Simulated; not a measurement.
Values are calculated unless marked as measured or tabulated.
Species: S IV. Configuration: [He] 2s2 2p5.75 3s2 3p1 4f0.25 (fractional occupations, a model configuration).

Level of theory: non-relativistic Kohn-Sham, PBE, spin-polarised, spherical densities, point nucleus; open shells are filled with parallel spins first (a radial shooting solver on a logarithmic mesh with Libxc functionals).

Energy parts (hartree):
part                      energy
total                 -393.65988
kinetic                393.23333
electron-nucleus      -914.63669
Hartree                151.68328
exchange-correlation   -23.93981

Orbitals (lengths in bohr, moments of r in powers of bohr; <r^-3> diverges for s and p1/2; r(max) is where P^2 peaks):
orbital	occ.	eigenvalue (hartree)	<r^-3>	r(max)	<r^4>
1s up	1	-90.15294	-	0.06372	0.0004171
1s down	1	-90.12808	-	0.06371	0.0004167
2s up	1	-9.59156	-	0.3882	0.1316
2s down	1	-9.55202	-	0.3885	0.1318
2p up	3	-7.63580	82.29	0.3239	0.1209
2p down	2.75	-7.58933	82.05	0.3244	0.1212
3s up	1	-2.05299	-	1.321	9.942
3s down	1	-1.98467	-	1.317	10.11
3p up	1	-1.60927	9.138	1.405	14.49
3p down	0	-1.54227	9.155	1.404	14.93
3d up	0	-0.99031	0.6067	1.539	31.96
3d down	0	-0.93093	0.6028	1.545	33.44
4s up	0	-0.76288	-	3.243	248.8
4p up	0	-0.63583	2.209	3.600	385.5
4f up	0.25	-0.38321	0.02585	4.026	876.5

The highest occupied level is 4f up at -10.428 eV. The configuration is held as typed, so some empty levels lie below it. The density falls to 0.001 e/bohr^3 at r = 3.21 bohr. The electron density at the nucleus is 2685 e/bohr^3. Summed over all electrons, <r^2> = 16.00 bohr^2, which gives a Langevin (diamagnetic) susceptibility term of -12.7 x 10^-6 cm^3/mol.

Cost: the run behind this needed 0.14 s (wall time) on one thread (processor not recorded).
